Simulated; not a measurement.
Consider the formal exchange of groups at a Ga–S bond: `[OH][Ga]([OH])[SH]` + `C=C(C)I` → `[CH3][Ga]([OH])[OH]` + `C=C(S)I`.

Computed with an electronic-structure code on PBE0-D4/def2-TZVP structures; ΔE is electronic, products minus reactants. CCSD(T)/CBS adds triple-zeta CCSD(T) − MP2 to the extrapolated MP2 energy (def2 sets, frozen cores). Functionals use def2-TZVPP. Elements past krypton have def2 core potentials. For Ga, I outer-core shells are correlated without core-valence functions, which leaves a few kJ/mol of doubt a bond. Scalar relativity is left out up to krypton. Each species was taken in one conformer, which may not be the lowest.

```json
{"level": "r2SCAN", "ΔE (kcal/mol)": "26.1"}
{"level": "CCSD/CBS(def2)", "ΔE (kcal/mol)": "26.1"}
```

(1) What does CCSD(T)/CBS give? (Best estimate.)

Largest T1 diagnostic among the species: 0.014.

Results:

(1) The program gave: +25.4 kcal/mol. The listed levels differ from it by 0.7, 0.7 kcal/mol.

From PBE to PBE0 (25 % exact exchange), in def2-TZVPP and without D4, ΔE moves by +2.0 kcal/mol. In def2-TZVPP, CCSD(T) changes the Hartree–Fock value by −4.8 kcal/mol (the triples alone add −0.7 kcal/mol) and MP2 changes it by −5.6 kcal/mol.

CCSD(T)/CBS has its own doubt, a few kJ/mol and more with outer-core shells, so smaller differences from it don't rank the levels.

Wall-clock times of runs on species here (7 to 9 atoms): PBE0-D4/def2-TZVPP single point (4 runs), 1.8 to 4.5 s each; PBE0-D4/def2-TZVP vibrational analysis (2 runs), 69 s to 1.9 min each. They ran on 2 to 4 threads of various AMD EPYC, Arm Neoverse and Intel Xeon processors. The hosts were shared, and the program was a development build.
